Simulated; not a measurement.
The numbers below are computed, except where a source is named.
Neutral rutherfordium inside a hard spherical wall (all orbitals vanish at R), configuration held at [Rn] 5f14 6d2 7s2 and not refilled when levels cross. Level of theory: scalar-relativistic Kohn-Sham, r2SCAN, spin-polarised, spherical densities, finite nucleus; open shells are filled with parallel spins first (spin-orbit coupling, left out, can overturn this in heavy ions); meta-GGA in the generalised Kohn-Sham scheme; Fermi nuclear charge, rms radius 5.95 fm (estimated from 0.836 A^(1/3) + 0.57 fm) (a radial shooting solver on a logarithmic mesh with Libxc functionals). Eigenvalues in eV for spin up, with the zero of energy where the potential of the charges vanishes at infinity; a dash marks a level that is unbound or too diffuse for the functional's potential to be trusted. A positive occupied level is held by the wall or, in an anion where self-interaction has pushed it up, behind a barrier. The pressure on the wall is -dE/dV.

[
 {"R (bohr)": "free", "E (hartree)": "-38465.6433", "kinetic (hartree)": "48113.808", "e(6p)": "-34.672", "e(5f)": "-17.842", "e(7s)": "-6.400", "e(6d)": "-2.540", "e(7p, empty)": "-1.175", "e(7d, empty)": "-", "pressure (GPa)": "0"},
 {"R (bohr)": "20", "E (hartree)": "-38465.6433", "kinetic (hartree)": "48113.808", "e(6p)": "-34.672", "e(5f)": "-17.842", "e(7s)": "-6.400", "e(6d)": "-2.540", "e(7p, empty)": "-1.175", "e(7d, empty)": "0.907", "pressure (GPa)": "< 0.0001"},
 {"R (bohr)": "12", "E (hartree)": "-38465.6432", "kinetic (hartree)": "48113.809", "e(6p)": "-34.657", "e(5f)": "-17.827", "e(7s)": "-6.391", "e(6d)": "-2.528", "e(7p, empty)": "-1.121", "e(7d, empty)": "2.310", "pressure (GPa)": "0.00177"},
 {"R (bohr)": "10", "E (hartree)": "-38465.6424", "kinetic (hartree)": "48113.816", "e(6p)": "-34.594", "e(5f)": "-17.761", "e(7s)": "-6.348", "e(6d)": "-2.475", "e(7p, empty)": "-0.972", "e(7d, empty)": "3.497", "pressure (GPa)": "0.0215"},
 {"R (bohr)": "8", "E (hartree)": "-38465.6357", "kinetic (hartree)": "48113.870", "e(6p)": "-34.264", "e(5f)": "-17.418", "e(7s)": "-6.112", "e(6d)": "-2.190", "e(7p, empty)": "-0.366", "e(7d, empty)": "6.132", "pressure (GPa)": "0.303"},
 {"R (bohr)": "7", "E (hartree)": "-38465.6205", "kinetic (hartree)": "48113.974", "e(6p)": "-33.769", "e(5f)": "-16.900", "e(7s)": "-5.721", "e(6d)": "-1.753", "e(7p, empty)": "0.501", "e(7d, empty)": "8.759", "pressure (GPa)": "1.21"},
 {"R (bohr)": "6", "E (hartree)": "-38465.5738", "kinetic (hartree)": "48114.247", "e(6p)": "-32.754", "e(5f)": "-15.826", "e(7s)": "-4.787", "e(6d)": "-0.810", "e(7p, empty)": "2.412", "e(7d, empty)": "13.434", "pressure (GPa)": "5.08"},
 {"R (bohr)": "3.5", "E (hartree)": "-38464.1983", "kinetic (hartree)": "48120.314", "e(6p)": "-23.575", "e(5f)": "-5.467", "e(7s)": "12.259", "e(6d)": "10.912", "e(7p, empty)": "31.485", "e(7d, empty)": "61.769", "pressure (GPa)": "398"},
 {"R (bohr)": "2.5", "E (hartree)": "-38457.8863", "kinetic (hartree)": "48146.949", "e(6p)": "-3.419", "e(5f)": "16.086", "e(7s)": "66.784", "e(6d)": "40.829", "e(7p, empty)": "107.65", "e(7d, empty)": "161.43", "pressure (GPa)": "5710"},
 {"R (bohr)": "2", "E (hartree)": "-38442.7368", "kinetic (hartree)": "48205.953", "e(6p)": "33.168", "e(5f)": "48.368", "e(7s)": "165.11", "e(6d)": "92.987", "e(7p, empty)": "230.40", "e(7d, empty)": "307.41", "pressure (GPa)": "31700"},
 {"R (bohr)": "1.5", "E (hartree)": "-38379.0750", "kinetic (hartree)": "48432.612", "e(6p)": "162.48", "e(5f)": "135.36", "e(7s)": "468.59", "e(6d)": "262.77", "e(7p, empty)": "584.18", "e(7d, empty)": "700.63", "pressure (GPa)": "268000"}
]

Run times: 11 timed runs behind this took 0.41 to 0.48 s of wall time each (median 0.45 s), on one thread (processor not recorded).
